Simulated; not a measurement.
Reaction (redistribution): `[CH3][In]([F])[F]` + `OB(O)[TeH]` → `[CH3][In]([F])[TeH]` + `OB(O)F`

Gas-phase electronic energies from the program, PBE0-D4/def2-TZVP geometries. CCSD(T)/CBS is the MP2 limit (def2-TZVPP, def2-QZVPP) plus CCSD(T) − MP2 in def2-TZVPP, frozen cores. Functionals use def2-TZVPP. B3LYP here is the variant with VWN-RPA as its local correlation; programs differ in this. Elements past krypton have def2 core potentials. For In, Te outer-core shells are correlated without core-valence functions, which leaves a few kJ/mol of doubt a bond. Each species was taken in one conformer, which may not be the lowest.

`[CH3][In]([F])[F]`:

```xyz
7

C    -1.076    0.006    0.158
In    1.018   -0.001   -0.148
F     1.982   -0.882   -1.586
F     2.356    0.873    0.958
H    -1.323    0.729    0.932
H    -1.569    0.266   -0.778
H    -1.387   -0.992    0.465
```

`OB(O)[TeH]`:

```xyz
7

O    -0.603   -1.252   -0.387
B    -0.444    0.051   -0.064
O    -1.556    0.825   -0.078
Te    1.513    0.920    0.469
H     0.203   -1.769   -0.366
H    -1.425    1.744    0.153
H     2.312   -0.519    0.274
```

`[CH3][In]([F])[TeH]`:

Cartesian coordinates in Å:
```
C 0.208 -1.492 -0.692
In -0.156 0.426 0.169
F -2.006 1.054 -0.020
Te 1.277 2.265 1.482
H 1.256 -1.770 -0.597
H -0.418 -2.224 -0.181
H -0.074 -1.457 -1.744
H -0.088 3.198 1.581
```

`OB(O)F`:

Cartesian coordinates in Å:
```
O 0.966 0.514 0.204
B -0.103 -0.296 -0.022
O -1.331 0.207 -0.280
F 0.034 -1.622 0.005
H 1.776 0.030 0.374
H -1.342 1.167 -0.281
```

| level | ΔE (kcal/mol) | difference from CCSD(T)/CBS |
| --- | --- | --- |
| PBE-D4 | -38.9 | 2.9 |
| B97M-V | -41.0 | 0.8 |
| ωB97M-V | -41.8 | 0.0 |
| PBE | -39.2 | 2.6 |
| revPBE | -38.2 | 3.6 |
| BLYP | -39.7 | 2.1 |
| B3LYP | -42.5 | -0.7 |
| r2SCANh | -42.6 | -0.8 |
| BHLYP | -45.5 | -3.7 |
| CAM-B3LYP | -42.5 | -0.7 |
| HF/def2-SVP | -52.0 | -10.2 |
| SCS-MP2/def2-TZVPP | -42.1 | -0.3 |
| CCSD/def2-TZVPP | -43.6 | -1.8 |
| CCSD(T)/def2-TZVPP | -42.5 | -0.7 |
| MP2/def2-QZVPP | -42.1 | -0.3 |
| HF/CBS(def2) | -47.3 | -5.5 |
| CCSD(T)/CBS | -41.8 | 0 |

Largest T1 diagnostic among the species: 0.016.

From PBE to PBE0 (25 % exact exchange), in def2-TZVPP and without D4, ΔE moves by −3.2 kcal/mol. Leaving LDA and LC-ωPBE aside and taking each functional with its dispersion term where it has one, the values, not all of them listed here, spread over 8.6 kcal/mol, from BHLYP-D4 to revPBE-D4. LDA lies −3.6 kcal/mol from PBE without D4.

CCSD(T)/CBS has its own doubt, a few kJ/mol and more with outer-core shells, so smaller differences from it don't rank the levels.

Wall-clock times of runs on species here (6 to 8 atoms): revPBE-D4/def2-TZVPP single point (4 runs), 1 to 1.9 s each; PBE0-D4/def2-TZVPP single point (4 runs), 1.2 to 3.1 s each; BHLYP-D4/def2-TZVPP single point (4 runs), 1.4 to 3.3 s each; wB97M-V/def2-TZVPP single point (4 runs), 4.1 to 12 s each; PBE0-D4/def2-TZVP relaxation (4 runs), 10 to 52 s each; CCSD(T)/def2-TZVPP single point (4 runs), 15 s to 3.2 min each. They ran on 2 to 4 threads of Arm Neoverse V1 (where recorded). Some hosts were shared with other jobs. The program was a development build.
